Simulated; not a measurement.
All-electron atom: Hs9+ in [Xe] 4f14 5d10 5f13 6s1 6p6 7p1 (not the ground configuration). Calculated with a radial shooting solver on a logarithmic mesh with Libxc functionals: scalar-relativistic Kohn-Sham, SCAN, spin-unpolarised, spherical densities, finite nucleus; meta-GGA in the generalised Kohn-Sham scheme; Fermi nuclear charge, rms radius 5.97 fm (estimated from 0.836 A^(1/3) + 0.57 fm).

Radial electron density D(r) = 4 pi r^2 rho(r):

r (bohr),D(r) (e/bohr)
0.0004661,23.24
0.0006317,33.08
0.0008561,46.25
0.00116,63.30
0.001572,84.37
0.002131,108.6
0.002911,134.2
0.003946,155.3
0.005348,166.5
0.007247,163.6
0.009822,150.0
0.01331,141.5
0.01804,158.3
0.02445,199.5
0.03314,223.7
0.04491,198.6
0.06135,177.4
0.08315,212.5
0.1127,206.4
0.1527,150.6
0.207,166.6
0.2805,140.8
0.3802,72.18
0.5152,67.84
0.6983,51.44
0.9464,26.81
1.283,11.34
1.752,2.581
2.375,0.8197
3.218,0.1993
4.362,0.008952

D(r) has 5 maxima, at r = 0.00584, 0.0329, 0.0953, 0.226, 0.524 bohr, and minima at 0.0131, 0.0585, 0.164, 0.436 bohr, inside which lie 1.79, 10.55, 30.38, 62.76 electrons.

The calculation behind this needed 0.16 s (wall time) on one thread of Arm Neoverse V2. The host was shared with other jobs, which can slow a run.
